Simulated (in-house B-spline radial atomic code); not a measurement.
Radial electron density of Md³⁺, [Rn] 5f12. Method: scalar-relativistic (X2C) LC-wPBE, spin-polarised, spherical fractional occupations, exact exchange averaged over the configuration, Fermi nucleus of rms radius 5.89206 fm. Calculated with an all-electron radial atomic-structure program (B-spline basis).

One-electron X2C: radii and densities carry no picture-change correction, so inner-shell <1/r> comes out high (for 1s by about 2 % at Z = 33, 5 % at 54, 10 % at 75, 30 % at 118) and <r> low.

Columns: r (bohr), 4πr²n(r) (electrons per bohr), bar.

```
0.000198    11.69 ###
0.000246    15.07 ###
0.000306    19.25 ####
 0.00038    24.34 #####
0.000472    30.54 #######
0.000586    38.04 ########
0.000728    47.05 ##########
0.000905    57.76 ############
 0.00112    69.94 ###############
  0.0014    84.46 ##################
 0.00173    99.65 #####################
 0.00215    116.1 #########################
 0.00268    132.8 #############################
 0.00333    147.8 ################################
 0.00413    159.3 ##################################
 0.00513    165.7 ####################################
 0.00638    165.3 ###################################
 0.00792    157.9 ##################################
 0.00984    145.7 ###############################
  0.0122    134.1 #############################
  0.0152    130.3 ############################
  0.0189    141.1 ##############################
  0.0234    165.3 ###################################
  0.0291    192.9 #########################################
  0.0362      205 ############################################
   0.045    191.4 #########################################
  0.0559    166.7 ####################################
  0.0694    161.7 ###################################
  0.0862    185.1 ########################################
   0.107    199.7 ###########################################
   0.133    171.3 #####################################
   0.165      133 #############################
   0.205    135.2 #############################
   0.255      150 ################################
   0.317    120.5 ##########################
   0.394    72.11 ###############
   0.489    53.99 ############
   0.608    53.13 ###########
   0.755    43.34 #########
   0.938    29.47 ######
    1.17    19.55 ####
    1.45    12.29 ###
     1.8    6.145 #
    2.23    2.216 
    2.78   0.5137 
    3.45  0.07684 
    4.28 0.006615 
    5.32 0.0002901
```

On this grid the curve has 4 maxima, near 0.00513, 0.0362, 0.107, 0.255 bohr.

The 6p down radial function P(r) = rR(r), positive near the nucleus:

```json
{"r (bohr)": "0.000306", "P": "0.00116"}
{"r (bohr)": "0.000472", "P": "0.00201"}
{"r (bohr)": "0.000728", "P": "0.003502"}
{"r (bohr)": "0.00112", "P": "0.006158"}
{"r (bohr)": "0.00173", "P": "0.01101"}
{"r (bohr)": "0.00268", "P": "0.0199"}
{"r (bohr)": "0.00413", "P": "0.03553"}
{"r (bohr)": "0.00638", "P": "0.06222"}
{"r (bohr)": "0.00984", "P": "0.1033"}
{"r (bohr)": "0.0152", "P": "0.155"}
{"r (bohr)": "0.0234", "P": "0.1904"}
{"r (bohr)": "0.0362", "P": "0.1455"}
{"r (bohr)": "0.0559", "P": "-0.03844"}
{"r (bohr)": "0.0862", "P": "-0.2408"}
{"r (bohr)": "0.133", "P": "-0.1024"}
{"r (bohr)": "0.205", "P": "0.3096"}
{"r (bohr)": "0.317", "P": "0.09211"}
{"r (bohr)": "0.489", "P": "-0.497"}
{"r (bohr)": "0.755", "P": "0.03796"}
{"r (bohr)": "1.17", "P": "0.8995"}
{"r (bohr)": "1.8", "P": "0.7646"}
{"r (bohr)": "2.78", "P": "0.2386"}
{"r (bohr)": "4.28", "P": "0.02437"}
```

Time and hardware: the run behind this took 5.5 s of wall time on one thread (processor not recorded).
